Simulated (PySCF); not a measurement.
# What settings do to a single point of [Dy(NCS)2]+

The sound run of [Dy(NCS)2]+ (singlet in the valence; each metal's 4f electrons, 9 of them, lie in its core potential, out of spins and levels) uses PySCF 2.14.0, RKS TPSS, Dy lcecp-1-SVP with ECP55, N def2-SVP, C def2-SVP, S def2-SVP; non-relativistic Hamiltonian with scalar-relativistic core potentials where named; density fitting; no spin-orbit coupling, grid (50, 194), threshold 1e-8 Eh and 55 cycles, at the relaxed geometry:

```xyz
7

Dy   -0.0075    1.6228    0.0000
N    -0.0020    0.4286    1.7157
C     0.0018   -0.3849    2.6389
S     0.0065   -1.4076    3.8247
N    -0.0020    0.4286   -1.7157
C     0.0018   -0.3849   -2.6389
S     0.0065   -1.4076   -3.8247
```

There Dy1 has a Mulliken charge of 1.36 e and the dipole about the centre of mass is 6.42 D. Each run below changes one thing and starts from free metal ions and neutral atoms unless it says otherwise; with 55 cycles, smearing, a level shift and second-order steps follow where DIIS fails, and their cycles count. Energy shifts count from the sound run. On f atoms grids over 110 angular points are at least (60, 302).

| change | outcome | cycles | energy shift (eV) | largest force component (eV/Å) | charge on Dy1 (e) | dipole about the centre of mass (D) |
| --- | --- | --- | --- | --- | --- | --- |
| S4 put 0.5 Å from Dy1, limit 93 cycles | not converged | 93 | – | – | – | – |
| threshold 0.001 | converged | 7 | 0.0036 | 0.17 | 1.37 | 6.25 |
| all coordinates × 0.94 | converged | 11 | 1.54 | 4.82 | 1.25 | 5.63 |
| spin (2S) set to 12, limit 84 cycles | not converged | 84 | – | – | – | – |

(1) How does the run with this change end: grid (40, 110)?

Forces carry noise of the integration grid, about 0.01 to 0.03 eV/Å.

No frequency check is given that shows the relaxed geometry to be a minimum. An lcecp potential fixes the number of 4f electrons, so in runs with it no electron can move into or out of that shell.

Answers

(1) outcome converged, cycles 11, energy shift (eV) -0.0198, largest force component (eV/Å) 0.18, charge on Dy1 (e) 1.37, dipole about the centre of mass (D) 6.41.

Time and hardware: 7 timed runs behind this (inputs of 7 atoms; 2 unconverged or failed) lasted 5 s to 2.3 min of wall time each (median 29 s), on 2 threads of AMD EPYC 9R45 (Zen 5). The hosts were shared with other jobs, which can slow a run.
